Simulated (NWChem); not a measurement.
Species: C2H9AlS; SMILES of its parts S.[CH3][AlH][CH3]

```xyz
13

Al    -0.0330    -0.7521     0.5205
H     -0.0227    -0.5982     2.1203
C      1.6285    -1.3106    -0.3861
H      1.7669    -2.4010    -0.2742
H      2.5289    -0.8378     0.0404
H      1.6223    -1.1090    -1.4709
C     -1.7760    -1.0684    -0.3583
H     -2.0677    -2.1281    -0.2452
H     -1.7566    -0.8681    -1.4437
H     -2.5981    -0.4764     0.0792
S      0.1727     1.8295     0.1321
H     -0.2646     1.8947    -1.1457
H     -1.0350     2.1673     0.6356
```
Atoms are numbered in this order, from 1.

Computed with NWChem. Pople sets run with spherical d functions. Structure relaxed at the PBE0/def2-SVP level. Not confirmed as a minimum by frequencies. GIAO values for the isolated, static molecule; σ is the absolute isotropic shielding, δ = σ(reference) − σ with the isolated reference molecule computed at the same levels (13C: tetramethylsilane, 1H: tetramethylsilane).

```csv
level,δ H2 (ppm),δ C3 (ppm),δ C7 (ppm),δ H8 (rotor mean) (ppm),σ S11 (ppm),δ H12 (ppm),δ H13 (ppm)
"LDA (Slater exchange, VWN5)/pcSseg-1",4.96,-11.3,-6.5,-0.57,646.9,1.98,2.15
KT2/pcSseg-1,4.68,-10.2,-5.9,-0.57,661.2,1.89,2.06
Hartree-Fock/6-31G*,…,…,…,…,…,…,2.05
```

**Question.** Complete the blanks.

**Answer.** 
- Hartree-Fock/6-31G*, δ H2 (ppm): 4.91
- Hartree-Fock/6-31G*, δ C3 (ppm): -7.0
- Hartree-Fock/6-31G*, δ C7 (ppm): -4.3
- Hartree-Fock/6-31G*, δ H8 (rotor mean) (ppm): -0.66
- Hartree-Fock/6-31G*, σ S11 (ppm): 697.2
- Hartree-Fock/6-31G*, δ H12 (ppm): 1.93
